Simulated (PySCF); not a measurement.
Metal–ligand bonds in Zr(F)3–Y. Gas-phase values, no solvent. One relaxed conformer stands for each flexible species; it need not be the lowest. Multiplicities are imposed; where one is given, others were not computed. Strings in code marks are SMILES.

The LUMO from two functionals at the same geometries (TPSS-D3(BJ)/def2-SVP), both in PySCF: PBE-D3(BJ)/def2-TZVP and B3LYP-D3(BJ)/def2-TZVP. B3LYP has the VWN-RPA correlation part, as in Gaussian. 

```csv
species,PBE-D3(BJ)/def2-TZVP (eV)
Y = OH ([Zr(F)3(OH)]),-1.72
Y = NH2,-2.12
Y = CH3 ([Zr(F)3(CH3)]),-2.32
Y = OCH3 ([Zr(F)3(OCH3)]),-1.59
```

Question: What does B3LYP-D3(BJ)/def2-TZVP give for each?

Answer: 
- Y = OH ([Zr(F)3(OH)]): -1.12
- Y = NH2: -1.50
- Y = CH3 ([Zr(F)3(CH3)]): -1.68
- Y = OCH3 ([Zr(F)3(OCH3)]): -0.99
Over these rows, drawn at random from the members with no instability flagged (it was tested for open shells, ions and some series alone), PBE minus B3LYP-D3(BJ): mean -0.62 eV, from -0.63 eV to -0.61 eV.
